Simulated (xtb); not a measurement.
C₂H₃N, charge -1, doublet, at a GFN2-xTB geometry (a state made from the parent by changing its charge; the spin is typed, not shown lowest).

Here is a job for xtb.
```
$ xtb mol.xyz --gfn 0 --chrg -1 --uhf 1 --alpb ether --json

# file mol.xyz
6

C     -1.14762513     0.02603731     0.00494983
C      0.34331707    -0.39971770     0.11496049
N      1.35031630     0.27156055    -0.09560609
H     -1.65947905    -0.62089377    -0.72103085
H     -1.64071404    -0.11653138     0.97659776
H     -1.32617261     1.07858365    -0.30578618
```

Task: What does this run give for the partial charges in atom order, total energy?

Result: 
```yaml
partial_charges_in_atom_order: C1 -0.31, C2 0.27, N3 -1.05, H4 0.01, H5 0.01, H6 0.06
total_energy: -279.9623 eV
```
